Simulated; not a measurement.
Reactions of BH₆NSeSi (`NB[Se][SiH3]`).

Calculated with an electronic-structure code (gas phase, PBE0-D4/def2-TZVP geometries, no zero-point term in ΔE). CCSD(T)/CBS is the MP2 limit (def2-TZVPP, def2-QZVPP) plus CCSD(T) − MP2 in def2-TZVPP, frozen cores. This one scheme is used for every species. Functionals use def2-TZVPP. Elements past krypton have def2 core potentials. For In, Se outer-core shells are correlated without core-valence functions, which leaves a few kJ/mol of doubt a bond. Scalar relativity is left out up to krypton. One conformer a species, not always the lowest.

```tsv
reaction	CCSD(T)/CBS(def2) (kcal/mol)
`NB[Se][SiH3]` + `[NH2][In]([OH])[SH]` → `[NH2][In]([SH])[O][SiH3]` + `NB[SeH]`	-11.4
`NB[Se][SiH3]` + H–F → `NBF` + `[SiH3][SeH]`	-16.5
`NB[Se][SiH3]` + `OC[SiH2]F` → `NBOC[SiH2]F` + `[SiH3][SeH]`	-13.3
`NB[Se][SiH3]` + `N=C(N)O` → `N=C(N)O[SiH3]` + `NB[SeH]`	?
`NB[Se][SiH3]` + `B[Se]C` → `BBN` + `C[Se][Se][SiH3]`	40.3
```

Question: Fill in the missing values. (Best estimate.)

Answer: The calculation gave: `NB[Se][SiH3]` + `N=C(N)O` → `N=C(N)O[SiH3]` + `NB[SeH]`: -5.0 kcal/mol.

Largest T1 diagnostic: 0.015, for `[NH2][In]([OH])[SH]`.

Wall-clock times of runs on species here: PBE0-D4/def2-TZVP vibrational analysis (11 runs), 1.2 s to 3.3 min each. They ran on 2 to 4 threads of various AMD EPYC, Arm Neoverse and Intel Xeon processors (where recorded). Some shared hosts; development build.
